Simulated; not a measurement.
Np3+, 90 electrons, occupied as [Rn] 5f4.

All-electron calculation, Dirac Kohn-Sham, AM05, spin-unpolarised, spherical densities, finite nucleus; open shells fill j = l - 1/2 first; Fermi nuclear charge, rms radius 5.7436 fm. Program: a radial shooting solver on a logarithmic mesh with Libxc functionals.

Energy parts (eV):
total: -784913.33
kinetic: 965155.08
electron-nucleus: -2027540.75
Hartree: 290362.74
exchange-correlation: -12890.40

Orbitals (lengths in bohr, moments of r in powers of bohr; r(max) is where P^2 peaks):
orbital  occ.  eigenvalue (eV)   <1/r>    r(max)      <r^2>
1s1/2       2        -118676.4   124.7  0.007978  0.0002545
2s1/2       2        -22278.36   31.63   0.04780   0.003740
2p1/2       2        -21518.50   31.62   0.03398   0.002567
2p3/2       4        -17484.64   23.07   0.04305   0.003731
3s1/2       2        -5661.156   11.50    0.1350    0.02420
3p1/2       2        -5309.582   11.42    0.1248    0.02169
3p3/2       4        -4377.655   9.154    0.1428    0.02780
3d3/2       4        -3812.733   9.061    0.1096    0.02082
3d5/2       6        -3624.551   8.609    0.1144    0.02245
4s1/2       2        -1468.346   4.933    0.3002     0.1120
4p1/2       2        -1308.420   4.828    0.2958     0.1114
4p3/2       4        -1063.884   4.047    0.3307     0.1388
4d3/2       4        -807.0072   3.870    0.3182     0.1378
4d5/2       6        -762.1441   3.711    0.3282     0.1464
4f5/2       6        -424.0504   3.449    0.2781     0.1392
4f7/2       8        -412.2462   3.389    0.2825     0.1434
5s1/2       2        -346.2252   2.199    0.6217     0.4779
5p1/2       2        -283.3333   2.089    0.6387     0.5176
5p3/2       4        -224.4190   1.798    0.7111     0.6458
5d3/2       4        -131.8507   1.575    0.7667     0.8152
5d5/2       6        -123.0930   1.515    0.7904     0.8704
6s1/2       2         -72.4117  0.9294     1.320      2.298
6p1/2       2         -53.9572  0.8281     1.437      2.840
6p3/2       4         -44.0345  0.7122     1.628      3.663
5f5/2       4         -27.2368  0.9907     1.011      2.166
5f7/2       0         -26.2371  0.9662     1.031      2.279

The highest occupied level is 5f5/2 at -27.237 eV. The density falls to 0.001 e/bohr^3 at r = 3.56 bohr. For comparison, the ionisation energy in NIST's Atomic Spectra Database is 33.8 eV (semi-empirical). In exact Kohn-Sham theory the highest level is minus the ionisation energy, but local and semilocal functionals leave it too shallow, through self-interaction and a potential that decays too fast; potentials with the right tail come closer. Summed over all electrons, <r^2> = 51.51 bohr^2, which gives a Langevin (diamagnetic) susceptibility term of -40.8 x 10^-6 cm^3/mol. The electron density at the nucleus is 6.735e+06 e/bohr^3.

Beside tabulated values, note that spin-unpolarised runs miss the spin-polarisation part of the exchange energy of open shells.

The calculation behind this needed 0.21 s of wall time on one thread (processor not recorded).
